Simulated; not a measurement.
The structure below was handed to an optimiser as a first guess. TiI4, start shape: square pyramidal with the centre at the apex.

```xyz
5

Ti     0.0000     0.0000     1.0505
I      2.8161     0.0000    -0.2626
I      0.0000     2.8161    -0.2626
I     -2.8161     0.0000    -0.2626
I      0.0000    -2.8161    -0.2626
```
Charge 0, spin multiplicity 1.

**Question.** Describe the outcome of relaxing it with B3LYP (VWN5)/def2-TZVP with def2 ECPs, restricted.

**Answer.** After 8 energy evaluations the energy has fallen by 300.8 kJ/mol and the intended bonds are there, in a shape that is square planar. The end point (D4h): first-order saddle, 51i cm⁻¹. The lowest imaginary mode moves mainly I2, I3, I4, I5.
Displaced along the imaginary mode, the structure relaxes by a further 209.9 kJ/mol and now the bonds are those of the previous point, in a shape that is tetrahedral (now against before: I–Ti 2.56 against 2.65 Å; sorted bond angles differing by up to 70°). The end point (Td): minimum.

Final distances Ti1–I2 2.556 Å, Ti1–I3 2.556 Å, Ti1–I4 2.556 Å, Ti1–I5 2.556 Å; angles at Ti1 109, 109, 109, 109, 109, 109°.

Bonds are judged by distance (1.2 times the sum of covalent radii, 1.32 for bridging hydrogen, 1.5 where pieces are held stiffly; atoms across a flat four-ring of two O, N, S or halogen bridges, and doubly bridged s-block atoms, are not joined).
